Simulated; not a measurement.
**Strength of the C–H bond: GeH(CH3)3 → GeH(CH2)(CH3)2 + H**

Species: GeH(CH3)3, singlet; GeH(CH2)(CH3)2, doublet; H atom, doublet. 

Shapes, held fixed at every level: PBE0-D4/def2-TZVP. Flexible molecules stand in one conformer, not always the lowest. Programs: an electronic-structure code. The zero-point and thermal change to 298 K, harmonic and unscaled (PBE0-D4/def2-TZVP), is -29.7 kJ/mol.

(1) Estimate ΔH(298 K) of this reaction.

Results:

(1) The highest level, CCSD(T)/def2-TZVPP, gives ΔH(298 K) = +423.4 kJ/mol; the levels span +313.6 to +426.6. The column of differences is taken from that level and isn't an error. Hartree–Fock misses the correlation of the pair that is broken and comes out low. No measured value is set beside it here. Open shells run unrestricted unless RO is named. Relativity is left out for Ge unless named. Correlated rows may include outer-core shells of Ge, which these sets cover unevenly.

| level | kind | ΔH(298 K) (kJ/mol) | less CCSD(T)/def2-TZVPP |
| --- | --- | --- | --- |
| HF/def2-TZVPP | Hartree–Fock | +313.6 | -109.8 |
| PBE-D4/def2-TZVPP | GGA | +416.8 | -6.6 |
| r2SCAN-D4/def2-TZVPP | meta-GGA | +408.2 | -15.2 |
| BHLYP-D4/def2-TZVPP | global hybrid | +414.3 | -9.1 |
| r2SCAN0-D4/def2-TZVPP | global hybrid | +408.0 | -15.4 |
| wB97X-V/def2-TZVPP | range-separated hybrid | +426.6 | +3.2 |
| CCSD/def2-TZVPP | coupled cluster or CI | +419.0 | -4.4 |
| CCSD(T)/def2-TZVPP | coupled cluster or CI | +423.4 | 0.0 |

Time and hardware: 20 timed runs behind this (inputs of 11 to 14 atoms) needed 1.9 s to 7 min of wall time each (median 11 s), on 2 to 4 threads of Intel Xeon Platinum 8488C (where recorded), plus one NVIDIA H100 GPU for 7 of the runs. Some hosts and some GPUs were shared with other jobs. The program was a development build.
